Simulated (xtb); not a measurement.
xtb input:

```bash
xtb mol.xyz --gfn 2 --sp --chrg 1 --uhf 1
```
mol.xyz:
```
11

C     -1.34361278     0.05966313    -0.07697679
C     -0.72084095    -1.30222511    -0.05366707
C      0.60079069    -1.36266177     0.02203418
C      1.34345285    -0.06321322     0.07693465
S      0.05620745     1.24769834     0.01481050
H     -1.91518948     0.22956289    -0.99222903
H     -2.01684264     0.21323072     0.76944572
H     -1.35228589    -2.18149495    -0.09825461
H      1.15058195    -2.29594815     0.04510622
H      1.92701238     0.03288287     0.99534433
H      2.02866554     0.04921504    -0.76633042
```

Problem. Which total energy does the run end on?

Solution. -14.36912 Eh (GFN2-xTB).
